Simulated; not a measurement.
Values are calculated unless marked as measured or tabulated.
All-electron atom: neutral roentgenium in [Rn] 5f14 6d8 7s1 7p2 (a chosen configuration; the ground configuration is not known).

Level of theory: scalar-relativistic Kohn-Sham, BLYP, spin-polarised, spherical densities, finite nucleus; open shells are filled with parallel spins first (spin-orbit coupling, left out, can overturn this in heavy ions); Fermi nuclear charge, rms radius 6.05 fm (estimated from 0.836 A^(1/3) + 0.57 fm) (a radial shooting solver on a logarithmic mesh with Libxc functionals).

Energy parts (Ry):
part                        energy
total                  -91564.5873
kinetic                120217.3963
electron-nucleus      -243118.3179
Hartree                 32680.6069
exchange-correlation    -1344.2726

Orbitals (lengths in bohr, moments of r in powers of bohr; r(max) is where P^2 peaks):
orbital	occ.	eigenvalue (Ry)	r(max)	<r>
1s up	1	-13781.08	0.005403	0.009982
1s down	1	-13781.08	0.005403	0.009982
2s up	1	-2792.811	0.03492	0.04190
2s down	1	-2792.805	0.03492	0.04190
2p up	3	-2112.592	0.03224	0.04205
2p down	3	-2112.586	0.03224	0.04205
3s up	1	-746.4754	0.1010	0.1093
3s down	1	-746.4721	0.1010	0.1093
3p up	3	-564.7553	0.1092	0.1187
3p down	3	-564.7519	0.1092	0.1187
3d up	5	-452.1354	0.09049	0.1095
3d down	5	-452.1304	0.09049	0.1095
4s up	1	-211.9600	0.2238	0.2332
4s down	1	-211.9538	0.2238	0.2332
4p up	3	-153.1415	0.2499	0.2612
4p down	3	-153.1357	0.2499	0.2612
4d up	5	-110.2861	0.2526	0.2698
4d down	5	-110.2794	0.2526	0.2698
4f up	7	-70.18424	0.2131	0.2564
4f down	7	-70.17779	0.2131	0.2564
5s up	1	-54.44355	0.4467	0.4613
5s down	1	-54.42998	0.4467	0.4613
5p up	3	-34.92768	0.5108	0.5331
5p down	3	-34.91522	0.5108	0.5331
5d up	5	-19.41181	0.5624	0.6027
5d down	5	-19.39851	0.5624	0.6026
6s up	1	-9.84159	0.8910	0.9503
6s down	1	-9.79661	0.8901	0.9484
5f up	7	-5.21541	0.6258	0.7301
5f down	7	-5.19262	0.6256	0.7285
6p up	3	-4.70451	1.084	1.193
6p down	3	-4.62562	1.081	1.188
7s up	1	-0.97715	2.072	2.385
6d up	5	-0.95648	1.421	1.735
7s down	0	-0.84949	2.072	2.409
6d down	3	-0.83835	1.412	1.729
7p up	2	-0.24207	3.056	3.771

The highest occupied level is 7p up at -3.294 eV. The configuration is held as typed, so some empty levels lie below it. Spin moment in Bohr magnetons: 5.

The run behind this took 0.33 s (wall time) on one thread (processor not recorded).
